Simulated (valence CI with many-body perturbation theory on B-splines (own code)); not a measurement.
The numbers below are computed, except where a source is named.
# A CI+MBPT run for Fr LVI

The program does CI of the valence electrons with many-body perturbation theory for a frozen closed Dirac-Fock core.

Command, and the settings that its task file holds:

```sh
python run_cv.py task.json out
```

```
atom Fr  Z=87  mass_number=223  rms_radius_fm=5.6951
core [Ar] 3d10 4s1
valence 4s2 4p2
avg = 1
basis = S
breit = 1
cap = 10000
capref = 1200
cscale = 1
de = 0.0
dress = 0
eps = 2e-08
extrap = 1
h = 0.27
hh = 1
l2 = 3
lcore = 6
maxit = 60
n2 = 5
natural = 1
nlev = 20
nno = [3, 3, 3, 2, 1]
nroot = 26
nsp = [3, 3, 2, 1, 0]
pt2 = 1
qed = 1
rpa = 1
s1 = 1
s2 = 1
s3 = 1
screen = 1
tol = 2e-05
whole = 1
```

(1) What became of the run, and why?

Results:

(1) It gave no result: the perturbation theory needs a core of closed shells. The program said: "the core must hold closed shells only".
